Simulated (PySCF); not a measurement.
H₃GeO₃, charge +1, singlet, geometry from GFN2-xTB (a state made from the parent by changing its charge); PySCF with LC-WPBE/6-31G, TDDFT.

PySCF was given this input:
```python
from pyscf import gto, scf, dft, tdscf

mol = gto.Mole()
mol.atom = '''
    O    -1.218258   -0.867302   -0.653766
    Ge    0.010526    0.001711    0.004776
    O    -0.192886    1.643791    0.165150
    O     1.305253   -0.930138    0.419986
    H    -2.052306   -0.468226   -0.951590
    H     0.419963    2.297765    0.526863
    H     2.142644   -0.655112    0.820925
'''
mol.basis = '6-31g'
mol.charge = 1
mol.spin = 0
mol.verbose = 4
mol.build()

mf = dft.RKS(mol)
mf.xc = 'lc_wpbe'
mf.kernel()
td = mf.TDDFT()
td.nstates = 5
td.kernel()
td.analyze()
```

What the program printed (banner, timings and long lists left out):

```
PySCF version 2.14.0

[INPUT] verbose = 4
[INPUT] num. atoms = 7
[INPUT] num. electrons = 58
[INPUT] charge = 1
[INPUT] spin (= nelec alpha-beta = 2S) = 0
[INPUT] symmetry False subgroup None
[INPUT] Mole.unit = angstrom
[INPUT] Symbol           X                Y                Z      unit          X                Y                Z       unit  Magmom
[INPUT]  1 O     -1.218258000000  -0.867302000000  -0.653766000000 AA   -2.302173969060  -1.638963247288  -1.235438689552 Bohr   0.0
[INPUT]  2 Ge     0.010526000000   0.001711000000   0.004776000000 AA    0.019891257187   0.003233321399   0.009025331971 Bohr   0.0
[INPUT]  3 O     -0.192886000000   1.643791000000   0.165150000000 AA   -0.364501713263   3.106314796025   0.312088269472 Bohr   0.0
[INPUT]  4 O      1.305253000000  -0.930138000000   0.419986000000 AA    2.466570693267  -1.757706078051   0.793658516152 Bohr   0.0
[INPUT]  5 H     -2.052306000000  -0.468226000000  -0.951590000000 AA   -3.878296263802  -0.884818904401  -1.798244482875 Bohr   0.0
[INPUT]  6 H      0.419963000000   2.297765000000   0.526863000000 AA    0.793615052451   4.342146548611   0.995626775167 Bohr   0.0
[INPUT]  7 H      2.142644000000  -0.655112000000   0.820925000000 AA    4.049010342443  -1.237982260916   1.551323418809 Bohr   0.0

nuclear repulsion = 324.154471435426
number of shells = 32
number of NR pGTOs = 168
number of NR cGTOs = 60
basis = 6-31g
ecp = {}

******** <class 'pyscf.dft.rks.RKS'> ********
method = RKS
initial guess = minao
damping factor = 0
level_shift factor = 0
DIIS = <class 'pyscf.scf.diis.CDIIS'>
diis_start_cycle = 1
diis_space = 8
diis_damp = 0
SCF conv_tol = 1e-09
SCF conv_tol_grad = None
SCF max_cycles = 50
direct_scf = True
direct_scf_tol = 1e-13
XC library pyscf.dft.libxc version 7.1.2
    S. Lehtola, C. Steigemann, M. J. T. Oliveira, and M. A. L. Marques,  SoftwareX 7, 1–5 (2018)
XC functionals = lc_wpbe
    O. A. Vydrov and G. E. Scuseria,  J. Chem. Phys. 125, 234109 (2006)
radial grids:
    Treutler-Ahlrichs [JCP 102, 346 (1995); DOI:10.1063/1.469408] (M4) radial grids

becke partition: Becke, JCP 88, 2547 (1988); DOI:10.1063/1.454033
pruning grids: <function nwchem_prune>
grids dens level: 3
symmetrized grids: False
atomic radii adjust function: <function treutler_atomic_radii_adjust>
small_rho_cutoff = 0
Set gradient conv threshold to 3.16228e-05
Initial guess from minao.
tot grids = 92312
init E= -2303.64096954134
  HOMO = -0.495287858524509  LUMO = -0.106262504521361  gap/eV = 10.58592
cycle= 1 E= -2303.19130840883  delta_E= 0.45  |g|= 0.89  |ddm|= 2.77
  HOMO = -0.590598968986626  LUMO = -0.188847693416963  gap/eV = 10.93221
cycle= 2 E= -2303.21660899599  delta_E= -0.0253  |g|= 0.933  |ddm|= 1.48
  HOMO = -0.704343453523851  LUMO = -0.2211804901447  gap/eV = 13.14753
cycle= 3 E= -2303.36223724832  delta_E= -0.146  |g|= 0.0413  |ddm|= 0.609
  HOMO = -0.69474512567621  LUMO = -0.209135850393085  gap/eV = 13.21410
cycle= 4 E= -2303.36258418241  delta_E= -0.000347  |g|= 0.0291  |ddm|= 0.0554
  HOMO = -0.696057145199905  LUMO = -0.207273112070625  gap/eV = 13.30049
cycle= 5 E= -2303.36271297264  delta_E= -0.000129  |g|= 0.00696  |ddm|= 0.0211
  HOMO = -0.69512742233314  LUMO = -0.20739704912015  gap/eV = 13.27182
cycle= 6 E= -2303.36272316232  delta_E= -1.02e-05  |g|= 0.00277  |ddm|= 0.00704
  HOMO = -0.695394897731924  LUMO = -0.207520520992779  gap/eV = 13.27574
cycle= 7 E= -2303.36272489466  delta_E= -1.73e-06  |g|= 0.000382  |ddm|= 0.00215
  HOMO = -0.695382183326868  LUMO = -0.207478046272357  gap/eV = 13.27655
cycle= 8 E= -2303.36272446343  delta_E= 4.31e-07  |g|= 0.000246  |ddm|= 0.000865
  HOMO = -0.695369241545378  LUMO = -0.207477706839335  gap/eV = 13.27620
cycle= 9 E= -2303.36272497209  delta_E= -5.09e-07  |g|= 4.22e-05  |ddm|= 0.000209
  HOMO = -0.695377827982692  LUMO = -0.207483606131669  gap/eV = 13.27628
cycle= 10 E= -2303.3627244771  delta_E= 4.95e-07  |g|= 7.59e-06  |ddm|= 8.68e-05
  HOMO = -0.695377702665616  LUMO = -0.207482719126586  gap/eV = 13.27630
cycle= 11 E= -2303.36272447715  delta_E= -4.46e-11  |g|= 2.77e-06  |ddm|= 2.24e-05
  HOMO = -0.695377114218948  LUMO = -0.207482634774417  gap/eV = 13.27629
Extra cycle  E= -2303.36272447714  delta_E= 5.46e-12  |g|= 2.66e-06  |ddm|= 5.24e-06
converged SCF energy = -2303.36272447714

******** <class 'pyscf.tdscf.rks.TDDFT'> for <class 'pyscf.dft.rks.RKS'> ********
nstates = 5 singlet
deg_eia_thresh = 1.000e-03
wfnsym = None
conv_tol = 1e-05
eigh lindep = 1e-12
eigh level_shift = 0
eigh max_cycle = 100

Excitation energies (eV)
[6.86108941 6.93130103 7.11518233 7.66760759 7.92703471]

** Singlet excitation energies and oscillator strengths **
Excited State   1:      6.86109 eV    180.71 nm  f=0.0000
      27 -> 30        0.14800
      29 -> 30        0.67406
Excited State   2:      6.93130 eV    178.88 nm  f=0.0000
      27 -> 30        0.67956
      29 -> 30       -0.14546
Excited State   3:      7.11518 eV    174.25 nm  f=0.0412
      26 -> 30        0.10337
      27 -> 31       -0.24794
      28 -> 30       -0.63906
Excited State   4:      7.66761 eV    161.70 nm  f=0.0213
      26 -> 30       -0.60064
      26 -> 32        0.14320
      27 -> 31       -0.15960
      29 -> 31        0.27997
Excited State   5:      7.92703 eV    156.41 nm  f=0.0001
      28 -> 31       -0.70382

** Transition electric dipole moments (AU) **
state          X           Y           Z        Dip. S.      Osc.
  1         0.0005      0.0002     -0.0013      0.0000      0.0000
  2         0.0021      0.0008     -0.0049      0.0000      0.0000
  3         0.2531     -0.4122      0.0465      0.2361      0.0412
  4         0.0607     -0.3303     -0.0238      0.1134      0.0213
  5         0.0098      0.0034     -0.0228      0.0006      0.0001

** Transition velocity dipole moments (imaginary part, AU) **
state          X           Y           Z        Dip. S.      Osc.
  1         0.0047      0.0016     -0.0109      0.0001      0.0004
  2        -0.0036     -0.0013      0.0084      0.0001      0.0002
  3         0.1102     -0.1634      0.0227      0.0394      0.1004
  4        -0.0271     -0.1452     -0.0335      0.0229      0.0543
  5         0.0029      0.0010     -0.0067      0.0001      0.0001

** Transition magnetic dipole moments (imaginary part, AU) **
state          X           Y           Z
  1         0.0476     -0.2874     -0.0229
  2        -0.1414      0.0269     -0.0566
  3        -0.1778     -0.0625      0.4141
  4         0.0814      0.0286     -0.1896
  5        -0.7214     -0.4267     -0.3740
```
